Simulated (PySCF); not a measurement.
C5H5Ga, neutral, multiplicity 1. Atoms are numbered in the order given.

```xyz
11

Ga     0.0000     0.0000    -1.1719
C      0.7115    -0.9794     1.0358
C     -0.7115    -0.9794     1.0358
C     -1.1513     0.3741     1.0358
C      0.0000     1.2105     1.0358
C      1.1513     0.3741     1.0358
H      1.3527    -1.8619     1.0507
H     -1.3527    -1.8619     1.0507
H     -2.1888     0.7112     1.0507
H      0.0000     2.3014     1.0507
H      2.1888     0.7112     1.0507
```
Charge 0, spin multiplicity 1.

Coordinates come from a ωB97X-D3(BJ)/def2-SVP optimisation. The isomer is the one that the SMILES or the coordinates give; other isomers of the formula were not compared.

Method: HF/def2-TZVP (PySCF).

ESP charges are fitted to the potential on shells at 1.4 to 2.0 van der Waals radii. Atomic charges (e):

| atom | ESP fit | Löwdin | Mulliken | meta-Löwdin |
|---|---|---|---|---|
| Ga1 | 0.05 | (withheld) | 0.33 | 0.21 |
| C2 | -0.19 | (withheld) | -0.21 | -0.16 |
| C3 | -0.19 | (withheld) | -0.21 | -0.16 |
| C4 | -0.18 | (withheld) | -0.21 | -0.16 |
| C5 | -0.19 | (withheld) | -0.21 | -0.16 |
| C6 | -0.18 | (withheld) | -0.21 | -0.16 |
| H7 | 0.18 | (withheld) | 0.14 | 0.12 |
| H8 | 0.18 | (withheld) | 0.14 | 0.12 |
| H9 | 0.18 | (withheld) | 0.14 | 0.12 |
| H10 | 0.18 | (withheld) | 0.14 | 0.12 |
| H11 | 0.18 | (withheld) | 0.14 | 0.12 |

**Question.** What belongs in the gaps? (The exact figures need the calculation; the answer reports its results.)

**Answer.** 
- Ga1, Löwdin: 0.27
- C2, Löwdin: -0.19
- C3, Löwdin: -0.19
- C4, Löwdin: -0.19
- C5, Löwdin: -0.19
- C6, Löwdin: -0.19
- H7, Löwdin: 0.14
- H8, Löwdin: 0.14
- H9, Löwdin: 0.14
- H10, Löwdin: 0.14
- H11, Löwdin: 0.14
